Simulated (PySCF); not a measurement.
Work out the structure from these simulated measurements.

Formula: C3H8N2OSi.

* Triplet: lowest triplet excitation (Tamm–Dancoff): 5.08 eV [TDA wB97X-D/def2-SVPD]
* Polarisability: 77.4 au [wB97X-D/def2-SVPD]
* 1H NMR: chemical shifts (computed TMS as zero) by class: 8.30 (1 H), 5.51 (2 H), 3.40 (2 H), 3.39 (2 H), -0.02 (1 H) ppm [GIAO KT2/pcSseg-1]
* 13C NMR: chemical shifts (computed TMS as zero) by class: 154.2 (1 C), 49.5 (1 C), 44.8 (1 C) ppm [GIAO KT2/pcSseg-1]
* UV, strongest line: among the 10 lowest singlet transitions: S4 at 6.77 eV (183 nm, f = 0.123) [TDDFT wB97X-D/def2-SVPD]
* Rotational structure: rotational constants A, B, C: 4.198, 1.827, 1.332 GHz [PBE0-D3(BJ)/def2-SVP]

Gas-phase values; electronic properties from PySCF, density fitting. Levels stand in brackets. The structure is a single PBE0-D3(BJ)/def2-SVP conformer in the gas phase; no vibrational or solvent corrections. Each NMR value is the plain mean over a class of atoms that symmetry, rotation or inversion makes alike.

Task: Propose a structure and show how it fits.

Result: Numbering: `[O:1]=[CH:2][N:3]1[CH2:4][CH2:5][NH:6][SiH2:7]1`. Its formula, C3H8N2OSi, gives 2 degrees of unsaturation: 1 ring and 1 π bond in the structure found. 3 carbons fall into 3 classes; from least to most shielded: amide carbonyl carbon [C2] (154.2 ppm), ring sp3 carbon bound to nitrogen [C5] (49.5 ppm), ring sp3 carbon bound to nitrogen [C4] (44.8 ppm). Hydrogen classes from least to most shielded: 1 H on an amide carbonyl carbon, C2 (8.30 ppm), 2 H on an SiH2 silicon, Si7 (5.51 ppm), 2 H on an sp3 carbon bound to nitrogen, C5 (3.40 ppm), 2 H on an sp3 carbon bound to nitrogen, C4 (3.39 ppm), 1 H on a silicon-bound nitrogen, N6 (-0.02 ppm). The optimised geometry has point group C1 and is an asymmetric top. Structure: `O=CN1CCN[SiH2]1`. Computed isomers that give other values at the same levels: `O=C[SiH]1NCCN1` (rotational constant A: 5.001 GHz; this holds for the one conformer computed). The assignments are read from this structure; whether some other isomer fits the data as well wasn't checked.

Wall times with 15 atoms in the input: KT2/pcSseg-1 NMR shielding, 29 s; PBE0-D3(BJ)/def2-SVP geometry optimisation (2 runs), 2.6 to 3.2 min each; TDDFT wB97X-D/def2-SVPD, 4.3 min. They ran on one thread of Arm Neoverse V1 or Intel Xeon at 2.5 GHz. This isn't a like-for-like benchmark. The hosts were shared with other jobs, which can slow a run.
